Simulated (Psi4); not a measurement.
Intended: I$_{3}$Sn, charge -1, singlet, at a GFN2-xTB geometry (such geometries of metal compounds can be far from the true shape) (all electrons, no relativity) (a gas-phase anion, which may not be bound at this level), Psi4 with HF/STO-3G.

Psi4 was given this input:
```
memory 2 GB

molecule {
-1 1
Sn
I  1 2.836263
I  1 2.836263 2 102.425508
I  1 2.836263 2 102.425508 3 -105.912050
}

set {
  basis sto-3g
  scf_type pk
  maxiter 4
}

energy('scf')
print_variables()
```

It wrote (shortened):

```
     A"        43      43
   -------------------------
    Total     108     108
   -------------------------

  ==> Iterations <==

                        Total Energy        Delta E     RMS |[F,P]|

   @RHF iter SAD: -26509.29013082707388   -2.65093e+04   0.00000e+00
   @RHF iter   1: -26515.46344940408380   -6.17332e+00   3.98982e-03 DIIS/ADIIS
   @RHF iter   2: -26515.52648701105136   -6.30376e-02   3.08026e-04 DIIS/ADIIS
   @RHF iter   3: -26515.52714966610074   -6.62655e-04   5.33418e-05 DIIS
   @RHF iter   4: -26515.52717923296223   -2.95669e-05   1.25743e-05 DIIS

PsiException: Could not converge SCF iterations in 4 iterations.

  Failed to converge.

Traceback (most recent call last):
  File "psi4", line 375, in <module>
  File "<string>", line 26, in <module>
  File "site-packages/psi4/driver/driver.py", line 533, in energy
  File "site-packages/psi4/driver/procrouting/proc.py", line 2760, in run_scf
  File "site-packages/psi4/driver/procrouting/proc.py", line 2047, in scf_helper
  File "site-packages/psi4/driver/procrouting/scf_proc/scf_iterator.py", line 93, in scf_compute_energy
  File "site-packages/psi4/driver/procrouting/scf_proc/scf_iterator.py", line 86, in scf_compute_energy
  File "site-packages/psi4/driver/procrouting/scf_proc/scf_iterator.py", line 609, in scf_iterate

psi4.driver.p4util.exceptions.SCFConvergenceError: Could not converge SCF iterations in 4 iterations.

Printing out the relevant lines from the Psithon --> Python processed input file:
    """)
    core.IO.set_default_namespace("")
    core.set_global_option("BASIS", "sto-3g")
    core.set_global_option("SCF_TYPE", "pk")
    core.set_global_option("MAXITER", 4)
--> energy('scf')
    print_variables()

!-----------------------------------------------------!
!                                                     !
!  Could not converge SCF iterations in 4 iterations. !
!                                                     !
!-----------------------------------------------------!
```

Task: What went wrong, and how is it mended?

Result: maxiter is too small. The run doesn't converge: `Could not converge SCF iterations in 4 iterations.`. Mend: leave the default.
```diff
   scf_type pk
-  maxiter 4
 }
```
The mended run converges to -26515.52718 Eh.
